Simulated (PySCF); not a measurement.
Match the calculated data to a structure.

All candidates are C5H8N2O.

| technique | computed result |
| --- | --- |
| Polarisability | 72.3 au [PBE0/def2-SVPD] |
| Dipole | 2.14 D [PBE0/def2-SVPD] |
| UV, first state | lowest singlet excitation: 6.00 eV (207 nm, f = 0.005) [TDDFT PBE0/def2-SVPD] |
| UV, strongest line | among the 8 lowest singlet transitions: S2 at 6.86 eV (181 nm, f = 0.212) [TDDFT PBE0/def2-SVPD] |
| Triplet | lowest triplet excitation (Tamm–Dancoff): 4.57 eV [TDA PBE0/def2-SVPD] |
| Rotational structure | rotational constants A, B, C: 4.618, 1.398, 1.350 GHz [GFN2-xTB] |

The electronic properties come from PySCF, for the isolated species, density fitting. Levels stand in brackets. One conformer (not necessarily the lowest) at the GFN2-xTB geometry, without solvent, vibrations or thermal averaging.

Problem. Which candidate is it?
A. `CCOc1ncc[nH]1`
B. `CCCc1ncno1`
C. `COc1cncn1C`
D. `COc1ccn(C)n1`

Solution. B. It is `CCCc1ncno1`. Numbering: `[CH3:1][CH2:2][CH2:3][c:4]1[n:5][cH:6][n:7][o:8]1`. Its formula, C5H8N2O, gives 3 degrees of unsaturation: 1 ring and 2 π bonds in the structure found (Kekulé form). S1 is mainly HOMO−1→LUMO (weight 0.98); the largest Löwdin shares of the orbital it empties are 0.46 on a pyridine-type nitrogen, 0.31 on a pyridine-type nitrogen, 0.08 on the aromatic CH next to a ring nitrogen and 0.06 on the substituted aromatic carbon, of the orbital it fills 0.23 on the substituted aromatic carbon, 0.20 on a pyridine-type nitrogen, 0.17 on the ring oxygen and 0.13 on the aromatic CH next to a ring nitrogen. The optimised geometry has point group C1 and is an asymmetric top.

The others, at the same levels:
- `CCOc1ncc[nH]1` fails: its computed lowest singlet excitation is 5.63 eV (220 nm, f = 0.004) (against 6.00 eV), static isotropic polarisability is 75.3 au (against 72.3 au) and rotational constant A is 5.342 GHz (against 4.618 GHz).
- `COc1ccn(C)n1` fails: its computed static isotropic polarisability is 77.0 au (against 72.3 au) and smallest rotational constant is 1.181 GHz (against 1.350 GHz).
- `COc1cncn1C` fails: its computed lowest singlet excitation is 5.49 eV (226 nm, f = 0.003) (against 6.00 eV), static isotropic polarisability is 75.9 au (against 72.3 au) and rotational constant A is 3.425 GHz (against 4.618 GHz).

Each candidate is one conformer, not necessarily the lowest. Dipoles, sizes and rotational constants follow the conformer. The torsions of the flexible species, by atom-mapped SMILES:
- `[CH3:1][CH2:2][CH2:3][c:4]1[n:5][cH:6][n:7][o:8]1`: C1–C2–C3–C4 64°, C2–C3–C4–N5 -115°
- `[CH3:1][CH2:2][O:3][c:4]1[n:5][cH:6][cH:7][nH:8]1`: C1–C2–O3–C4 -74°, C2–O3–C4–N5 0°
- `[CH3:1][O:2][c:3]1[cH:4][cH:5][n:6]([CH3:7])[n:8]1`: C1–O2–C3–C4 180°
- `[CH3:1][O:2][c:3]1[cH:4][n:5][cH:6][n:7]1[CH3:8]`: C1–O2–C3–C4 -1°

Run times: 4 timed runs behind this (TDDFT PBE0/def2-SVPD; inputs of 16 atoms) took 39 s to 1.7 min of wall time each, on one thread of Arm Neoverse V1 or Intel Xeon at 2.7 GHz (where recorded). Some hosts were shared with other jobs, which can slow a run.
